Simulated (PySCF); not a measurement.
## How the electrostatic solvation energy scales with the dielectric constant

System: C$_{2}$H$_{5}$BBrF (SMILES CCB(F)Br), singlet, geometry from GFN2-xTB. Level: PySCF with PBE0/6-31G. Sums are taken with unrounded values, so a last digit can differ.

IEF-PCM at a fixed geometry gives E(solvent) - E(gas) = -2.01 kcal/mol in dimethylsulfoxide (ε = 46.826). Other solvents: 2-propanol (ε = 19.264), dichloromethane (ε = 8.93), chloroform (ε = 4.7113).

Task: Estimate the other solvents by scaling with f(ε) = (ε - 1)/(2ε + 1) (Onsager, for a dipole).

Result: f = 0.4842 for dimethylsulfoxide; each estimate is -2.01 × f(ε)/0.4842.
| solvent | f(ε) | estimate (kcal/mol) | IEF-PCM run (kcal/mol) |
|---|---|---|---|
| 2-propanol | 0.4621 | -1.92 | -1.92 |
| dichloromethane | 0.4205 | -1.75 | -1.75 |
| chloroform | 0.3561 | -1.48 | -1.48 |
The scaling leaves out higher multipoles, the cavity's shape and the solute's polarisation. Cavity and dispersion terms are in neither column.
